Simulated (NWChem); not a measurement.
|  | SMILES | formula | geometry optimised at |
|---|---|---|---|
| A | [CH3][Ge]([F])([F])[F] | CH3F3Ge | PBE-D3(BJ)/def2-SVP |
| B | S1C(C#C)=NC1 | C4H3NS | PBE-D3(BJ)/def2-SVP |
| C | C(/F)=C(\C=C)F | C4H4F2 | PBE-D3(BJ)/def2-SVP |
| D | [Si](Cl)(Cl)(Cl)O | SiHOCl3 | PBE0/def2-SVP |

Question: Rank by dipole moment, lowest first, as NWChem gives it at PBE0/cc-pVTZ. Flexible species stand in one conformer each, which need not be the lowest.

Answer: B (0.80 D), D (1.65 D), C (2.28 D), A (3.74 D)
